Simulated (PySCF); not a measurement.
Geometries of 2 isomers of C5H10Se, from PBE0-D3(BJ)/def2-SVP geometry optimisation, gas phase in PySCF 2.14.0. One conformer each, no zero-point energy, no frequencies.

Question: Which is lower in electronic energy at this level?
A.
```xyz
16
angstrom
C      1.998   -1.274   -0.798
C      1.230   -0.595    0.056
C      0.358    0.561   -0.311
Se     1.234    2.165    0.457
C     -1.073    0.408    0.200
C     -1.792   -0.780   -0.422
H      2.036   -1.014   -1.860
H      2.619   -2.110   -0.465
H      1.221   -0.874    1.118
H      0.359    0.691   -1.404
H      0.051    3.033    0.323
H     -1.047    0.313    1.299
H     -1.631    1.334   -0.014
H     -1.848   -0.685   -1.518
H     -2.822   -0.859   -0.041
H     -1.275   -1.726   -0.199
```
B.
```xyz
16
angstrom
C      0.624    1.187    0.843
C      0.063    0.031    0.024
C     -0.819   -0.867    0.908
C     -0.779    0.570   -1.147
C      1.125   -0.849   -0.573
Se     2.868   -0.698   -0.464
H     -0.199    1.793    1.251
H      1.266    1.835    0.228
H      1.236    0.820    1.679
H     -1.243   -1.708    0.337
H     -0.241   -1.280    1.749
H     -1.655   -0.281    1.320
H     -0.172    1.210   -1.805
H     -1.616    1.170   -0.759
H     -1.199   -0.247   -1.753
H      0.714   -1.692   -1.153
```

Answer: B. That is `CC(C)(C=[Se])C`, 2.7 kcal/mol below the other.

```csv
SMILES,atoms numbered as above,E (Eh),relative (kcal/mol),relative (kJ/mol),dipole (D)
CC(C)(C)C=[Se],[CH3:1][C:2]([CH3:3])([CH3:4])[CH:5]=[Se:6],-2597.13548,0.0,0.0,2.36
C=C[C@H]([SeH])CC,[CH2:1]=[CH:2][C@H:3]([SeH:4])[CH2:5][CH3:6],-2597.13113,2.7,11.4,1.58
```

As drawn, the lower has a quaternary carbon, which the higher lacks; the higher has a C=C bond outside aromatic rings, which the lower lacks.

Timing: of two timed runs behind this (PBE0-D3(BJ)/def2-SVP geometry optimisation; inputs of 16 atoms), the shorter took 54 s of wall time and the longer 1.8 min, on one thread (processor not recorded).
